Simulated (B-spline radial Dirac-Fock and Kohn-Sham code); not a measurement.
Form factor and incoherent scattering function of Mt⁷¹⁺

System: Mt⁷¹⁺, [Kr] 4d2 (predicted ground configuration).

Calculated with a radial B-spline solver, using configuration-average Dirac-Fock orbitals. f₀ is the Fourier transform of the spherical electron density, S the Waller-Hartree incoherent function, and s = sin θ/λ.

| s (Å⁻¹) | f₀ | S |
| --- | --- | --- |
| 0 | 38.000 | 0.000 |
| 0.05 | 37.983 | 0.016 |
| 0.1 | 37.932 | 0.065 |
| 0.15 | 37.848 | 0.145 |
| 0.2 | 37.731 | 0.257 |
| 0.25 | 37.581 | 0.399 |
| 0.3 | 37.399 | 0.570 |
| 0.35 | 37.186 | 0.769 |
| 0.4 | 36.942 | 0.994 |
| 0.45 | 36.670 | 1.244 |
| 0.5 | 36.370 | 1.516 |
| 0.6 | 35.692 | 2.121 |
| 0.7 | 34.920 | 2.793 |
| 0.8 | 34.066 | 3.517 |
| 0.9 | 33.144 | 4.276 |
| 1 | 32.168 | 5.058 |
| 1.1 | 31.152 | 5.851 |
| 1.2 | 30.110 | 6.645 |
| 1.4 | 27.998 | 8.210 |
| 1.6 | 25.921 | 9.718 |
| 1.8 | 23.950 | 11.152 |
| 2 | 22.130 | 12.509 |
| 2.5 | 18.354 | 15.542 |
| 3 | 15.568 | 18.044 |
| 3.5 | 13.436 | 20.084 |
| 4 | 11.671 | 21.811 |
| 5 | 8.827 | 24.732 |
| 6 | 6.875 | 27.140 |

f₀ starts at the number of electrons, 38, and has fallen to half at s ≈ 2.41 Å⁻¹. The sum of ⟨r²⟩ over the electrons is 0.9194 bohr².
